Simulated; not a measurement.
The argon ion Ar3+, configuration [Ne] 3s2 3p3.

Calculated with a radial shooting solver on a logarithmic mesh with Libxc functionals: non-relativistic Kohn-Sham, PBE, spin-polarised, spherical densities, point nucleus; open shells are filled with parallel spins first.

Energy parts (eV):
total: -14265.805
kinetic: 14251.976
electron-nucleus: -33270.660
Hartree: 5553.478
exchange-correlation: -800.599

Orbitals (lengths in bohr, moments of r in powers of bohr):
orbital	occ.	eigenvalue (eV)	<1/r>
1s up	1	-3156.317	17.54
1s down	1	-3155.566	17.55
2s up	1	-342.7741	3.531
2s down	1	-342.0812	3.530
2p up	3	-278.1571	3.451
2p down	3	-277.1747	3.450
3s up	1	-67.0470	1.074
3s down	1	-62.3226	1.071
3p up	3	-51.6063	0.9757
3p down	0	-47.0755	0.9648

The highest occupied level is 3p up at -51.606 eV. The spin density at the nucleus is -0.3458 e/bohr^3 (1s -0.5298, 2s 0.1908, 3s -0.0068), a Fermi contact field of -18.1 T.

Timing: the calculation behind this took 0.08 s of wall time on one thread (processor not recorded).
